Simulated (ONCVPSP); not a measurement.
# Plane-wave convergence, ONCV potential for copper (Cu)

| Item | Value |
| --- | --- |
| Element | copper |
| Generator | ONCVPSP 4.0.1 |
| Type | optimised norm-conserving Vanderbilt (ONCV) |
| Functional | PBEsol |
| Relativity | scalar-relativistic |
| Frozen core | [Ne] |
| Valence charge | 19 |
| Reference configuration | 3s2 3p6 3d10 4s1 |
| Partial waves | 3s+4s: rc 1.30 bohr, ncon 4, nbas 7, qcut 11.2 1/bohr, 2 projectors; 3p: rc 1.20 bohr, ncon 3, nbas 7, qcut 13.8 1/bohr, 2 projectors, debl 1.5 Ha; 3d: rc 1.40 bohr, ncon 3, nbas 8, qcut 9.9 1/bohr, 3 projectors, debl 3 Ha |
| Local potential | polynomial inside 0.75 bohr (lpopt 5, dvloc0 0 Ha) |
| Core correction | none |

In the p channel the program set the typed energies aside and used -2.646, 0.250 Ha.

**Question.** For each optimised wave give the share of its norm inside rc, the residual kinetic energy above qcut (Ha) and the cutoffs (Ha) for errors of 10, 1, 0.1 and 0.01 mHa per electron.

**Answer.**

| wave | norm inside rc | residual KE | 10 mHa | 1 mHa | 0.1 mHa | 0.01 mHa |
| --- | --- | --- | --- | --- | --- | --- |
| 3s | 0.969 | 9.2e-08 | 18.8 | 34.5 | 43.2 | 50.1 |
| 4s | 0.042 | 5.7e-08 | 8.9 | 28.0 | 40.3 | 49.0 |
| 3p | 0.914 | 2.6e-09 | 36.6 | 46.9 | 56.0 | 63.8 |
| p projector 2 | 0.040 | 2.7e-10 | 26.0 | 37.3 | 47.6 | 56.5 |
| 3d | 0.784 | 6.6e-05 | 36.4 | 42.3 | 48.3 | 182.7 |
| d projector 2 | 0.111 | 2.7e-04 | 38.0 | 45.1 | 66.6 | 176.7 |
| d projector 3 | 0.124 | 1.7e-03 | 43.1 | 50.7 | 95.4 | 177.1 |

The occupied waves need 47 Ha and 56 Ha for 1 and 0.1 mHa. 1 of 4 tests not solved or not reliable.

Time and hardware: the ONCVPSP run behind this took 5 s on one thread (processor not recorded).
